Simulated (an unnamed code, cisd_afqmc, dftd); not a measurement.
System: C$_{2}$H$_{2}$O, charge 0, singlet. C2H2O (SMILES C#CO).
B3LYP-D3(BJ)/def2-TZVP minimum from the unnamed code:
```xyz
5

C      1.3080    -0.1153    -0.1364
C      0.1216    -0.0059    -0.0156
O     -1.1689     0.1846     0.0722
H      2.3584    -0.2191    -0.2392
H     -1.5848    -0.5301     0.5735
```

Property: enthalpy of formation at 298 K (by atomisation, with harmonic B3LYP-D3(BJ) thermal terms and the atoms' measured values of the G2/97 table; no spin-orbit terms), in kJ/mol. Open shells are spin-unrestricted; no spin-orbit coupling. Cores are frozen in correlated methods. Rows without X2C or -DK are non-relativistic. The Monte Carlo rows (phaseless AFQMC, CISD trial, step 0.005/hartree) carry one-sigma bars that omit the constraint's bias. Outlying blocks are dropped, and bars are widened where a walk drifts. Over all cases where full CI ran beside it in this data, AFQMC minus full CI had a median of +0.1 mEh and passed +0.4 mEh in a tenth of the cases. CBS(X,Y): correlation extrapolated as X^-3, Hartree-Fock from the larger set (Q,5: extrapolated as (X+1)exp(-9√X)). A bracket is a step between two methods taken in the basis named. The functionals are non-relativistic, so their misses hold any scalar relativity. Double hybrids freeze cores in their MP2 part. 'core' is core correlation in cc-pwCVTZ, 'X2C' scalar relativity in cc-pVTZ-DK, both at CCSD(T). Where a partner has so few electrons that a lower coupled-cluster level is exact, that level stands in.

Measured: 22.2 kcal/mol, 92.7 kJ/mol (Active Thermochemical Tables 1.112 (ions: stationary electron), as tabulated in the package chemicals); atomic spin-orbit terms, which the calculations lack, would raise the computed values.

```csv
level,program,enthalpy of formation at 298 K (kJ/mol),error against that value
"HF/CBS(cc-pVQZ,cc-pV5Z)",unnamed code,775.5,682.8
CAM-B3LYP-D3(BJ)/def2-TZVPD,unnamed code + dftd3,93.6,0.9
B2GP-PLYP-D4/def2-TZVPD,unnamed code + dftd4,122.9,30.2
MP2/cc-pVTZ,unnamed code,86.9,-5.8
CCSDT(Q)/cc-pVTZ,unnamed code,163.5,70.8
AFQMC/CISD/cc-pVTZ,cisd_afqmc,164.3 ± 1.1,71.6
"CCSD(T)/CBS(cc-pVQZ,cc-pV5Z) + [AFQMC/CISD - CCSD(T)]/cc-pVTZ + core + X2C",unnamed code + cisd_afqmc,93.1 ± 1.1,0.4
"CCSD(T)/CBS(cc-pVQZ,cc-pV5Z) + [CCSDT(Q) - CCSD(T)]/cc-pVTZ + core + X2C",unnamed code,92.2,-0.5
```
